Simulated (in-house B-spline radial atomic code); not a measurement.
RPA and G0W0 for the flerovium ion Fl³⁺, [Rn] 5f14 6d10 7s1, highest spin, as one setting changes: the share of exact exchange in the PBE hybrid start. A dash marks a level of low quasi-particle weight. Computed with a B-spline radial code for spherical atoms: all electrons, scalar-relativistic (spin-free one-electron X2C), finite nucleus, each spin shell either full or empty, empty states to l = 9 with an (l + 1/2)⁻⁴ tail; G0W0 by contour deformation at full frequency.

The configuration is carried over from the isoelectronic series.

Without the two-electron picture change, the correlation of inner shells comes somewhat too large for so heavy an element.

RPA overbinds a lone outer s electron by self-correlation, and G0W0 tends to as well.

```json
{"share of exact exchange in the PBE hybrid start": "0", "mean-field level (eV)": "-41.02", "G0W0 level (eV)": "-", "RPA correlation (Eh)": "-11.034"}
{"share of exact exchange in the PBE hybrid start": "0.1", "mean-field level (eV)": "-41.51", "G0W0 level (eV)": "7s up -46.33", "RPA correlation (Eh)": "-10.968"}
{"share of exact exchange in the PBE hybrid start": "0.2", "mean-field level (eV)": "-42.00", "G0W0 level (eV)": "7s up -46.44", "RPA correlation (Eh)": "-10.904"}
{"share of exact exchange in the PBE hybrid start": "0.3", "mean-field level (eV)": "-42.49", "G0W0 level (eV)": "7s up -46.48", "RPA correlation (Eh)": "-10.842"}
{"share of exact exchange in the PBE hybrid start": "0.4", "mean-field level (eV)": "-42.98", "G0W0 level (eV)": "7s up -46.48", "RPA correlation (Eh)": "-10.781"}
{"share of exact exchange in the PBE hybrid start": "0.5", "mean-field level (eV)": "-43.47", "G0W0 level (eV)": "7s up -46.47", "RPA correlation (Eh)": "-10.721"}
{"share of exact exchange in the PBE hybrid start": "0.6", "mean-field level (eV)": "?", "G0W0 level (eV)": "?", "RPA correlation (Eh)": "?"}
{"share of exact exchange in the PBE hybrid start": "0.7", "mean-field level (eV)": "-44.45", "G0W0 level (eV)": "7s up -46.41", "RPA correlation (Eh)": "-10.606"}
{"share of exact exchange in the PBE hybrid start": "0.8", "mean-field level (eV)": "-44.94", "G0W0 level (eV)": "7s up -46.38", "RPA correlation (Eh)": "-10.551"}
{"share of exact exchange in the PBE hybrid start": "0.9", "mean-field level (eV)": "?", "G0W0 level (eV)": "?", "RPA correlation (Eh)": "?"}
{"share of exact exchange in the PBE hybrid start": "1", "mean-field level (eV)": "-45.91", "G0W0 level (eV)": "7s up -46.30", "RPA correlation (Eh)": "-10.442"}
```

(1) What belongs in the row for 0.6?

(2) What belongs in the row for 0.9?

## Answers

(1) mean-field level (eV): -43.96; G0W0 level (eV): 7s up -46.44; RPA correlation (Eh): -10.663.

(2) mean-field level (eV): -45.42; G0W0 level (eV): 7s up -46.34; RPA correlation (Eh): -10.496.

Timing: 11 timed runs behind this needed 14 to 35 s of wall time each (median 15 s), on one thread (processor not recorded).
